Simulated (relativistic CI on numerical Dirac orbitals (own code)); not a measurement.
Computed by Dirac-Coulomb-Breit CI, orbitals from a KLI potential per configuration, model QED, unscaled Slater integrals (own radial code, finite nucleus).

Configuration list (outside the closed core [Ar]): 3d10 4s2, 3d10 4s 4p, 3d10 4p2, 3d10 4s 4d, 3d10 4s 4f, 3d10 4d2, 3d10 4f2, 3d10 4p 4d, 3d10 4p 4f, 3d10 4d 4f, 3d10 4s 5s, 3d10 4s 5p, 3d10 4s 5d, 3d10 4s 5f, 3d10 4s 5g, 3d9 4s2 4p, 3d10 4s 6s, 3d10 4s 6p, 3d10 4s 6d, 3d10 4s 6f, 3d9 4s2 4d, 3d10 4s 7s, 3d9 4s2 4f, 3d9 4s2 5s, 3d9 4s2 5p, 3d9 4s2 5d. Double excitations out of closed p, d and f shells are left out; levels of such configurations are missing from the list, as are those of other unlisted configurations, and high levels can miss mixing partners. These lack a partner that the ground configuration has and come out too high: 3d9 4s2 4p, 3d9 4s2 4d, 3d9 4s2 4f, 3d9 4s2 5s, 3d9 4s2 5p.

At this charge energies of transitions that change n are usually good to better than 1 %, and those within a shell (Δn = 0) to a few per cent.

Outline of the computed level scheme of Ts LXXXVIII. Lowest level of each configuration: 3d10 4s2 1S_0 at 0.00 eV; 3d10 4s 4p 3P°_0 at 194.60 eV; 3d10 4p2 3P_0 at 443.21 eV; 3d10 4s 4d 3D_1 at 1789.24 eV; 3d10 4p 4d 3F°_2 at 1994.40 eV; 3d10 4s 4f 3F°_2 at 2323.32 eV; 3d10 4p 4f 3G_3 at 2537.23 eV; 3d10 4d2 3F_2 at 3592.93 eV; 3d10 4s 5s 3S_1 at 3711.21 eV.

Some strong electric-dipole decays among the lowest 45 levels: 3d10 4s 5s 1S_0 → 3d10 4s 4p 1P°_1 (1.2e+14 s⁻¹); 3d10 4d2 3P_0 → 3d10 4p 4d 3D°_1 (1.0e+14 s⁻¹); 3d10 4s 5s 3S_1 → 3d10 4s 4p 3P°_2 (1.0e+14 s⁻¹); 3d10 4p2 1S_0 → 3d10 4s 4p 1P°_1 (8.8e+13 s⁻¹); 3d10 4s 4d 3D_2 → 3d10 4s 4p 3P°_1 (7.0e+13 s⁻¹); 3d10 4p 4d 3D°_1 → 3d10 4p2 3P_0 (6.9e+13 s⁻¹); 3d10 4p 4d 3F°_3 → 3d10 4s 4d 3D_2 (6.1e+13 s⁻¹); 3d10 4s 4p 1P°_1 → 3d10 4s2 1S_0 (6.1e+13 s⁻¹).

LS names give the leading component of a level, which can be under half, so a name can repeat, a term be missing and a line seem to break the LS rules.

Cost: the run behind this took 2.4 s (wall time) on one thread of Arm Neoverse V1. The host was shared, so the time is rough.
